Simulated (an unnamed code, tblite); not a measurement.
Removing and adding an electron: 1-ethyl-3-methylimidazolium tris(triflyl)methide (C10H11F9N2O6S3). Total charge 0; singlet. Geometry: r2SCAN-D4/def2-SVP. The unnamed code, gas phase; energy differences of separate SCF runs; the oxidised species was run as a doublet alone; the reduced species was run as a doublet alone.

```
atom   x (Å)   y (Å)   z (Å)
  C1  -1.941   1.614  -4.048
  C2  -1.494   1.605  -2.597
  N3  -2.041   0.468  -1.845
  C4  -3.182   0.473  -1.075
  C5  -3.284  -0.766  -0.503
  N6  -2.209  -1.504  -0.944
  C7  -1.773  -2.779  -0.383
  C8  -1.462  -0.735  -1.741
  H9  -1.510   2.488  -4.558
 H10  -3.037   1.673  -4.135
 H11  -1.597   0.712  -4.577
 H12  -0.400   1.544  -2.493
 H13  -1.818   2.510  -2.063
 H14  -3.815   1.353  -0.989
 H15  -4.011  -1.172   0.195
 H16  -1.142  -2.581   0.499
 H17  -1.186  -3.321  -1.134
 H18  -2.658  -3.370  -0.116
 H19  -0.491  -1.000  -2.153
 O20   2.658  -1.839   3.120
 S21   1.453  -1.473   2.375
 O22   0.742  -2.469   1.562
 C23   1.843  -0.042   1.492
 S24   0.707   0.541   0.368
 O25  -0.598  -0.026   0.785
 O26   1.079   0.471  -1.060
 C27   0.464   2.406   0.660
 F28   0.814   2.762   1.881
 F29  -0.857   2.622   0.504
 F30   1.099   3.130  -0.242
 S31   3.412   0.677   1.562
 O32   3.912   0.865   2.917
 O33   3.342   1.783   0.595
 C34   4.588  -0.583   0.769
 F35   3.912  -1.426  -0.011
 F36   5.235  -1.266   1.698
 F37   5.464   0.087   0.025
 C38   0.170  -0.943   3.678
 F39   0.532  -1.457   4.848
 F40   0.111   0.379   3.780
 F41  -1.033  -1.411   3.354
```

The xTB rows come from tblite. HSE06 is defined as in plane-wave codes, on full-range PBE exchange. Single mean-field runs in def2-SVP are fitted with def2-universal-jkfit. HOMO above LUMO, or a gap near zero within one spin, warns that the state may not be the lowest or that an electron is smeared out.

```json
{"level": "GFN1-xTB", "−HOMO (eV)": "11.96", "vertical IE (eV)": "14.53", "−LUMO (eV)": "8.98", "vertical EA (eV)": "6.25", "HOMO–LUMO gap (eV)": "2.98", "IE − EA (eV)": "8.29", "remarks": "–"}
{"level": "GFN2-xTB", "−HOMO (eV)": "11.21", "vertical IE (eV)": "13.82", "−LUMO (eV)": "8.11", "vertical EA (eV)": "5.04", "HOMO–LUMO gap (eV)": "3.11", "IE − EA (eV)": "8.78", "remarks": "–"}
{"level": "PBE-D4/def2-SVP", "−HOMO (eV)": "5.73", "vertical IE (eV)": "8.23", "−LUMO (eV)": "2.42", "vertical EA (eV)": "-0.16", "HOMO–LUMO gap (eV)": "3.31", "IE − EA (eV)": "8.39", "remarks": "HOMO above zero (-1 doublet), gap within one spin near zero (+1 doublet)"}
{"level": "PBE0-D4/def2-SVP", "−HOMO (eV)": "7.31", "vertical IE (eV)": "8.87", "−LUMO (eV)": "1.48", "vertical EA (eV)": "-0.19", "HOMO–LUMO gap (eV)": "5.83", "IE − EA (eV)": "9.06", "remarks": "HOMO above zero (-1 doublet)"}
{"level": "HSE06-D4/def2-SVP", "−HOMO (eV)": "6.91", "vertical IE (eV)": "8.85", "−LUMO (eV)": "1.86", "vertical EA (eV)": "-0.19", "HOMO–LUMO gap (eV)": "5.05", "IE − EA (eV)": "9.04", "remarks": "HOMO above zero (-1 doublet)"}
```

Relaxing the reduced species (r2SCAN-D4/def2-SVP) changes its energy by -0.79 eV at PBE-D4/def2-SVP, so the adiabatic electron affinity to this nearest minimum is 0.62 eV. At PBE0-D4/def2-SVP it is 0.65 eV. The highest occupied level of the relaxed charge -1 doublet lies above zero (up to 1.19 eV). By energy differences its removal costs 0.62 eV (each at its own geometry, to the charge 0 singlet, at PBE-D4/def2-SVP); self-interaction error and the lack of diffuse functions both raise the level.     A HOMO above zero means that the electron is unbound at that level or that self-interaction error raises the level; the energy of removing that electron tells which. Raw xTB energy differences between charge states are shifted by several eV; the methods need an empirical correction for them. Sets without diffuse functions give affinities that are too small. A negative affinity means that the extra electron isn't bound; its size then hangs on the basis.

Timing (inputs of 41 atoms), wall time on AMD EPYC 7R13 plus one NVIDIA H100 GPU: PBE-D4/def2-SVP single point in the unnamed code (4 runs), 7 to 15 s each on one NVIDIA H100 GPU, with 2 threads; PBE0-D4/def2-SVP single point in the unnamed code (3 runs), 11 to 13 s each on one NVIDIA H100 GPU, with 2 threads. Each time covers all that its run computed. The hosts and some GPUs were shared with other jobs. The unnamed code was a development build.
